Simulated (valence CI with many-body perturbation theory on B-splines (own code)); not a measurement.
**Which ion has this spectrum?**

A relativistic CI+MBPT calculation for an atom or ion with 73 electrons gives these levels (cm⁻¹):

| J | Parity | E | g |
| --- | --- | --- | --- |
| 5/2 | even | 0 | 1.23 |
| 5/2 | even | 379106 | 1.32 |
| 7/2 | even | 410950 | 1.18 |
| 3/2 | even | 415698 | 1.12 |
| 11/2 | even | 419230 | 1.09 |
| 9/2 | even | 432190 | 1.13 |
| 5/2 | even | 442350 | 1.12 |
| 7/2 | even | 453469 | 1.06 |
| 1/2 | even | 455050 | 1.70 |
| 3/2 | even | 505713 | 0.81 |
| 5/2 | even | 786152 | 1.35 |
| 7/2 | even | 812613 | 1.21 |
| 11/2 | even | 817899 | 1.10 |
| 9/2 | even | 821312 | 1.15 |

The energies are calculated, and their last digits are not significant.

(1) Which is it?
A. Fl41+
B. Mc42+
C. Ts44+
D. Og45+

Results:

(1) C. Ts44+, ground level (5d3/2^4 5d5/2) J=5/2.

Cost: the run behind this took 4.5 min (wall time) on one thread of Arm Neoverse V2. The host was shared with other jobs.
